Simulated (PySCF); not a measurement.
C8H6N2Se. Atoms are numbered in the order given.

```xyz
17

C      2.4597     0.9255    -1.3017
C      2.9311     0.4954    -0.0909
Se     1.5607    -0.1678     0.9906
C      0.3675     0.2259    -0.4244
C     -1.0654    -0.0353    -0.3215
C     -1.6117    -1.0234     0.5190
N     -2.9181    -1.2578     0.6055
C     -3.7137    -0.5124    -0.1640
N     -3.3208     0.4526    -0.9987
C     -2.0145     0.6925    -1.0667
C      1.0505     0.7789    -1.4846
H      3.1127     1.3427    -2.0708
H      3.9610     0.5088     0.2628
H     -0.9536    -1.6507     1.1337
H     -4.7905    -0.7084    -0.1029
H     -1.6918     1.5054    -1.7269
H      0.5489     1.0603    -2.4126
```
Charge 0, spin multiplicity 1.

Coordinates come from a B3LYP-D3(BJ)/def2-SVP optimisation. The structure was generated by enumeration, and PubChem lists no compound with its InChIKey, so it may never have been made. One conformer was computed; it need not be the lowest.

Computed with PySCF with M06-2X/def2-SVP.

ESP charges are fitted to the potential on shells at 1.4 to 2.0 van der Waals radii. Atomic charges (e):

```
atom  ESP fit  meta-Löwdin    IAO  Löwdin  Mulliken
----  -------  -----------  -----  ------  --------
C1      -0.30        -0.12  -0.17   -0.07      0.01
C2      -0.20        -0.24  -0.32   -0.17     -0.15
Se3      0.09         0.28   0.36    0.39      0.19
C4      -0.18        -0.13  -0.17   -0.16     -0.15
C5      -0.45        -0.04  -0.05   -0.08     -0.01
C6       0.63         0.04   0.02    0.04      0.04
N7      -0.78        -0.26  -0.28   -0.10     -0.17
C8       0.72         0.12   0.11    0.05      0.10
N9      -0.77        -0.26  -0.28   -0.10     -0.17
C10      0.58         0.04   0.02    0.05      0.05
C11      0.06        -0.13  -0.17   -0.06     -0.04
H12      0.19         0.12   0.16    0.04      0.04
H13      0.21         0.13   0.17    0.04      0.07
H14      0.03         0.11   0.15    0.03      0.05
H15      0.02         0.12   0.16    0.03      0.06
H16      0.03         0.11   0.15    0.03      0.04
H17      0.11         0.11   0.15    0.04      0.04
```

Q: Give the Mayer and Wiberg (Löwdin basis) orders of the bonds. (The exact figures need the calculation; the answer reports its results.)

A: 
| bond | Mayer | Wiberg |
|---|---|---|
| C1–C2 | 1.61 | 1.69 |
| C2–Se3 | 1.15 | 1.29 |
| Se3–C4 | 1.11 | 1.22 |
| C4–C5 | 1.04 | 1.11 |
| C5–C6 | 1.34 | 1.39 |
| C6–N7 | 1.55 | 1.62 |
| N7–C8 | 1.48 | 1.61 |
| C8–N9 | 1.48 | 1.60 |
| C5–C10 | 1.35 | 1.38 |
| N9–C10 | 1.55 | 1.63 |
| C1–C11 | 1.24 | 1.28 |
| C4–C11 | 1.59 | 1.61 |
| C1–H12 | 0.98 | 0.93 |
| C2–H13 | 0.96 | 0.96 |
| C6–H14 | 0.98 | 0.93 |
| C8–H15 | 0.97 | 0.94 |
| C10–H16 | 0.98 | 0.93 |
| C11–H17 | 0.98 | 0.93 |
